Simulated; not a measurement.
Results of a calculation; reference values are marked as such.
U+, 91 electrons, occupied as [Rn] 5f1 6d2 7s2 (not the ground configuration). Code: a radial shooting solver on a logarithmic mesh with Libxc functionals. Model: Dirac Kohn-Sham, PBE, spin-unpolarised, spherical densities, finite nucleus; open shells fill j = l - 1/2 first; Fermi nuclear charge, rms radius 5.8571 fm.

X-ray form factor f0, the Fourier transform of the density (f0(0) = 91):

sin(theta)/lambda (1/angstrom)  f0 (electrons)
0.05                                    89.465
0.1                                     85.669
0.15                                    81.070
0.2                                     76.535
0.25                                    72.297
0.3                                     68.368
0.4                                     61.401
0.5                                     55.480
0.6                                     50.356
0.8                                     41.906
1                                       35.426
1.25                                    29.227
1.5                                     24.351
2                                       17.740

Timing: the calculation behind this took 0.27 s of wall time on one thread (processor not recorded).
